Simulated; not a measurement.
Reaction (formal exchange of groups at the Si–O bond): `CO[SiH2]OC` + `[BH2][AlH2]` → `CO[SiH2][BH][AlH2]` + CH₃OH

Computed with an electronic-structure code on PBE0-D4/def2-TZVP structures; ΔE is electronic, products minus reactants. CBS: MP2 limit from def2 TZ/QZ plus the TZ coupled-cluster correction, frozen cores. This one scheme is used for every species. DFT in def2-TZVPP. One conformer a species, not always the lowest.

`CO[SiH2]OC`:

Z-matrix (Å, degrees):
```
C
O 1 1.410
H 1 1.095 2 111.2
H 1 1.096 2 111.6 3 121.2
H 1 1.091 2 108.4 3 -119.3
Si 2 1.636 1 123.5 3 -75.6
O 6 1.636 2 113.5 1 66.6
H 6 1.482 2 110.4 1 -50.3
H 6 1.483 2 104.4 1 -173.1
C 7 1.410 6 123.5 2 66.6
H 10 1.095 7 111.2 6 -75.6
H 10 1.091 7 108.4 6 165.1
H 10 1.096 7 111.7 6 45.6
```

`[BH2][AlH2]`:

Cartesian coordinates in Å:
```
B 0.770 -0.661 -0.459
Al -0.692 0.594 0.412
H 1.863 -0.271 -0.767
H 0.579 -1.823 -0.688
H -0.794 0.761 1.994
H -1.727 1.401 -0.493
```

`CO[SiH2][BH][AlH2]`:

```xyz
13

C    -0.242    1.952   -1.671
O    -0.540    1.873   -0.299
Si    0.102    0.709    0.678
B    -0.209   -1.201    0.177
Al    0.171   -2.816    1.479
H    -0.853    2.743   -2.110
H     0.814    2.197   -1.838
H    -0.466    1.012   -2.190
H     1.601    0.820    0.708
H    -0.413    1.029    2.035
H    -0.583   -1.446   -0.940
H    -0.999   -3.398    2.390
H     1.617   -3.474    1.580
```

CH₃OH:

Z-matrix (Å, degrees):
```
C
O 1 1.409
H 1 1.097 2 112.4
H 1 1.090 2 107.0 3 -118.5
H 1 1.097 2 112.4 3 123.0
H 2 0.959 1 108.5 3 -61.6
```

CCSD(T)/CBS gives +121.3 kJ/mol.

**Question.** Another level gave +124.4 kJ/mol. Which?
A. ωB97M-V/def2-TZVPP
B. PBE0/def2-TZVPP
C. HF/def2-TZVPP
D. PBE-D4/def2-TZVPP

**Answer.** A. ωB97M-V 124.4, HF/def2-TZVPP 144.1, PBE-D4 97.7, PBE0 105.7 kJ/mol.

Largest T1 diagnostic among the species: 0.013.

In def2-TZVPP, CCSD(T) changes the Hartree–Fock value by −21.8 kJ/mol (the triples alone add −2.7 kJ/mol) and MP2 changes it by −14.0 kJ/mol. From PBE to PBE0 (25 % exact exchange), in def2-TZVPP and without D4, ΔE moves by +8.2 kJ/mol.

CCSD(T)/CBS has its own doubt, a few kJ/mol and more with outer-core shells, so smaller differences from it don't rank the levels.

Wall times of runs on species here (6 to 13 atoms): PBE-D4/def2-TZVPP single point (4 runs), 0.7 to 3.3 s each; PBE0-D4/def2-TZVPP single point (4 runs), 0.65 to 3.7 s each; B97M-V/def2-TZVPP single point (3 runs), 1.9 to 8.5 s each; PBE0-D4/def2-TZVP vibrational analysis (3 runs), 16 s to 3.4 min each; PBE0-D4/def2-TZVP relaxation (4 runs), 3.6 to 68 s each; CCSD(T)/def2-TZVPP single point (4 runs), 2.7 s to 3 min each. They ran on 2 to 4 threads of various Arm Neoverse and Intel Xeon processors (where recorded). Some hosts were shared, so the times are rough. The program was a development build.
